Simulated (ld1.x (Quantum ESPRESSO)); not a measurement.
**Logarithmic derivatives: Mo (Z = 42), PAW**

```
Element                 : Mo (Z = 42)
Generator               : ld1.x (Quantum ESPRESSO) 7.5
Type                    : PAW
Functional              : PBE
Relativity              : scalar-relativistic
Frozen core             : [Kr]
Valence charge          : 6
Reference configuration : 4d5 5s1 5p0
Partial waves           : 5s (bound): rcut 2.45, rcutus 2.95 bohr; 5s channel at 0.25 Ry: rcut 2.45, rcutus 2.95 bohr; 5p (bound, empty): rcut 4.25, rcutus 4.75 bohr; 5p channel at 1.35 Ry: rcut 4.25, rcutus 4.75 bohr; 4d (bound): rcut 1.85, rcutus 2.15 bohr; 4d channel at 3.95 Ry: rcut 1.85, rcutus 2.15 bohr
Local potential         : all-electron potential smoothed inside 4.50 bohr (lloc = -1)
Core correction         : Bessel-smoothed model core, default radius (core density twice the valence density)
Augmentation charge     : PSQ, inside the norm-conserving radii
```

The phase is arctan(r·u′/u) with u = r·R(r), unwrapped; energies in Ry, scanned from -2 to 5 Ry. A pole is an energy at which the radial function vanishes at the test radius. The pseudo phase is shifted by a multiple of π to meet the all-electron one at the reference energy, and phase errors are pseudo minus all-electron; the curves can meet again beyond the range given. Levels narrower than the energy grid can be missing from the lists of poles.

| channel | radius (bohr) | reference energy (Ry) | poles, all-electron | poles, pseudo | unbroken range about the reference energy with phases within 0.05 rad | phase error 1 Ry above the reference energy (rad) |
| --- | --- | --- | --- | --- | --- | --- |
| s | 5.17 | -0.30 | -0.16, 1.62, 4.45 | -0.16, 1.62, 4.32 | below 2.8 | -0.000 |
| p | 5.17 | -0.08 | 0.26, 2.13 | 0.25, 2.16 | -0.2 to 2.9 | -0.008 |
| d | 5.17 | -0.28 | -0.26, 1.04, 3.16 | -0.26, 1.21, 3.20 | below 0.1 | +0.098 |

The ghost test of this file was not conclusive. Its overlap operator is not positive definite in a basis up to 400 Ry (lowest eigenvalue p -162.41), so the file is unfit for use: the generalised eigenproblem breaks down once the basis is large enough, and its test numbers describe a broken file.

Phases in the s channel:

| E (Ry) | all-electron | pseudo |
| --- | --- | --- |
| -2.00 | 1.425 | 1.425 |
| -1.52 | 1.399 | 1.399 |
| -1.04 | 1.349 | 1.349 |
| -0.56 | 1.142 | 1.142 |
| -0.08 | -1.650 | -1.650 |
| 0.40 | -2.076 | -2.076 |
| 0.88 | -4.349 | -4.349 |
| 1.36 | -4.653 | -4.653 |
| 1.84 | -4.753 | -4.753 |
| 2.32 | -4.862 | -4.864 |
| 2.80 | -5.445 | -5.520 |
| 3.28 | -7.615 | -7.636 |
| 3.76 | -7.777 | -7.787 |
| 4.24 | -7.836 | -7.846 |
| 4.72 | -7.877 | -7.893 |

Cost: the run behind this took 3.8 s (wall time) on one thread (processor not recorded).
